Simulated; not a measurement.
Coupled-cluster diagnostics for Cu(amdMe)(C3H6) (C7H15CuN2).

Geometry of the singlet (PBE-D4/def2-SVP):

Cartesian coordinates in Å:
```
Cu -0.804 -0.516 -0.188
N 1.127 -0.952 -0.517
C 2.089 -1.981 -0.789
C 1.449 0.339 -0.363
C 2.865 0.847 -0.474
N 0.378 1.103 -0.117
C 0.423 2.524 0.088
H 2.694 -1.799 -1.711
H 1.565 -2.947 -0.937
H 2.822 -2.141 0.043
H 3.239 0.718 -1.512
H 3.541 0.262 0.182
H 2.950 1.915 -0.205
H -0.608 2.908 0.224
H 0.860 3.091 -0.771
H 0.996 2.830 0.999
C -2.342 -1.780 -0.130
C -2.773 -0.465 0.137
C -3.082 0.057 1.518
H -2.196 -2.502 0.694
H -2.462 -2.222 -1.133
H -3.207 0.117 -0.699
H -2.773 1.116 1.635
H -4.176 0.014 1.721
H -2.575 -0.535 2.307
```

Correlated methods freeze 18 core orbitals.

**Question.** Estimate the CCSD(T) correlation energy, the shares of MP2 and (T), T1 and the reference's ⟨S²⟩ for: charge 0, singlet, own geometry in def2-TZVP; and the rough time on 2 threads of AMD EPYC 7R13 on a shared host and a share (18 GiB) of an NVIDIA H100 80GB HBM3.

**Answer.** 
| state | basis | correlation (eV) | MP2 share (%) | (T) share (%) | T1 | ⟨S²⟩ (pure) | wall time | remarks |
| --- | --- | --- | --- | --- | --- | --- | --- | --- |
| charge 0, singlet, own geometry | def2-TZVP | -58.996 | 95.8 | 4.5 | 0.021 | 0.00 (0.00) | 48 s | restricted SCF unstable |
Customary marks for T1 are 0.02 (closed shells), 0.045 (open shells) and about 0.05 (3d metals). T1 exceeds 0.02 in 1 of 1 rows and 0.045 in 0; the higher it lies, the less the single-reference result can be trusted.
